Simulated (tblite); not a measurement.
All values are computed: GFN2-xTB (tblite) harmonic vibrations without scaling, gas phase. Errors from tens to a few hundred cm⁻¹ against measured bands are possible. Modes of hydrogen on phosphorus and silicon can be 10 to 20 % off. One conformer each. Thermal functions are those of the rigid rotor and harmonic oscillator, without mixing of conformers.

Task: Order these by their heat capacity Cp at 298.15 K, highest first (J/(mol K)).
A. `CCc1nnc(C)cc1C#N`
B. `C1N([SiH2]NC1)C=C`
C. `COCCC#P`
D. `C[C@@H]1CPCC[C@H]1F`
E. `COC1=C(C)P1`

Result: A (173.6), D (148.4), B (138.4), E (118.8), C (109.4).

```
             SMILES  atoms  mass (u)  symmetry number  modes under 300 cm⁻¹  ZPE (kJ/mol)  S translation (J/(mol K))  S rotation  S vibration      S     Cp
   CCc1nnc(C)cc1C#N     20    147.08                1                     8         406.2                      171.1       126.1        140.1  437.3  173.6
C[C@@H]1CPCC[C@H]1F     20    134.07                1                     6         440.3                      169.9       121.2         84.5  375.7  148.4
    C=CN1CCN[SiH2]1     17    114.06                1                     5         356.6                      167.9       116.9         80.8  365.6  138.4
        COC1=C(C)P1     13    102.02                1                     6         254.2                      166.5       115.3         91.4  373.2  118.8
            COCCC#P     13    102.02                1                     6         265.9                      166.5       115.6         81.7  363.8  109.4
```

Entropies and Cp are for 298.15 K and 1 bar.

Run times: of two of the runs behind this (GFN2-xTB harmonic vibrations; inputs of 13 to 20 atoms), the shorter needed 0.32 s of wall time and the longer 0.58 s, on one thread of Arm Neoverse V2 or Intel Xeon Platinum 8375C. The hosts were shared with other jobs, which can slow a run.
